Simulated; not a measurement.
C2H6F2Sn: structure from calculated spectroscopic constants

These gas-phase data were calculated for one isomer of C2H6F2Sn at B3LYP-D3(BJ)/def2-SVP (harmonic, unscaled wavenumbers; equilibrium rotational constants with average atomic masses):

| Item | Value |
| --- | --- |
| rotational constants | 2.838, 2.443, 2.397 GHz |
| all wavenumbers above 1500 cm⁻¹ | 3176, 3175, 3173, 3173, 3057, 3056 |

Candidates:

(1) `FC[CH2][SnH2][F]`, a singlet
(2) `[CH3][Sn]([CH3])([F])[F]`, a singlet

**Question.** Which candidate do the data belong to?

**Answer.** Candidate (2). No mode falls between 1650 and 2000 cm⁻¹, where the Sn–H stretch of (1) would stand.

The same quantities for all candidates:

```
     rotational constants (GHz)         wavenumbers above 1500 cm⁻¹  E above the lowest, B3LYP-D3(BJ)/def2-SVP (kcal/mol)
(1)         4.352, 1.666, 1.465  3129, 3098, 3064, 3033, 1929, 1901                                                  38.3
(2)         2.838, 2.443, 2.397  3176, 3175, 3173, 3173, 3057, 3056                                                   0.0
```

Harmonic stretches to hydrogen usually lie a few per cent above observed fundamentals. Each candidate is one conformer. Atoms past krypton carry core potentials. Programs: an electronic-structure code.

Time and hardware: 5 timed runs behind this (inputs of 11 atoms) took 13 to 98 s of wall time each (median 74 s), on 2 threads of Intel Xeon 6975P-C (Granite Rapids). Launch command: `dft run input.yaml --threads 2 --pin off --max-ram 4350MiB --events-out events.jsonl --progress --plain --runs-dir runs`. The hosts were shared, and the program was a development build.
